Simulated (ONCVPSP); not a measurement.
# Building the ONCV potential for tin (PBE, scalar-relativistic).

Sn (Z = 50), optimised norm-conserving Vanderbilt (ONCV), made with ONCVPSP 4.0.1 (PBE, scalar-relativistic). Core [Kr], reference 4d10 5s2 5p2. Waves: 5s: rc 1.95 bohr, ncon 4, nbas 8, qcut 2.8 1/bohr, 2 projectors, debl 3.4 Ha; 5p: rc 1.85 bohr, ncon 4, nbas 7, qcut 3.7 1/bohr, 2 projectors, debl 3.6 Ha; 4d: rc 0.95 bohr, ncon 4, nbas 7, qcut 9.2 1/bohr, 1 projector. Local part: polynomial inside 0.60 bohr (lpopt 5, dvloc0 6 Ha). Core correction: polynomial model core, fcfact 0.65.

All-electron outer shells of the reference configuration (PBE, scalar-relativistic, ld1.x):

| shell | level (eV) | outermost node (bohr) | outermost maximum (bohr) |
| --- | --- | --- | --- |
| 4s | -133.93 | 0.40 | 0.74 |
| 4p | -89.70 | 0.41 | 0.79 |
| 4d | -25.84 | 0.39 | 0.88 |
| 5s | -10.55 | 0.98 | 2.01 |
| 5p | -3.69 | 1.09 | 2.55 |

Question: Does the generator finish with these settings?

Answer: Yes, a potential is produced and its reference levels are reproduced.

Question: Estimate the cutoffs (Ha) at which the residual kinetic energy of the hardest occupied pseudo-wave falls to 1 and 0.1 mHa per electron.

Answer: 47 Ha and 160 Ha.

Question: What does a ghost test show?

Answer: Ghosts flagged at negative energy: s at -512.9 eV, p at -151.5 eV; GHOST(+) flagged for s at 45.3 eV. A true bound ghost makes a file unfit for plane-wave use.

Question: Which valence shell sets the plane-wave cutoff?

Answer: 4d: 47 Ha for 1 mHa per electron, against 20 Ha for 5s.

Its largest configuration-test error is -32 meV (4d10 5s1 5p0). 1 of 4 tests not solved or not reliable.

Run time: the ONCVPSP run behind this took 5 s of wall time on one thread (processor not recorded).
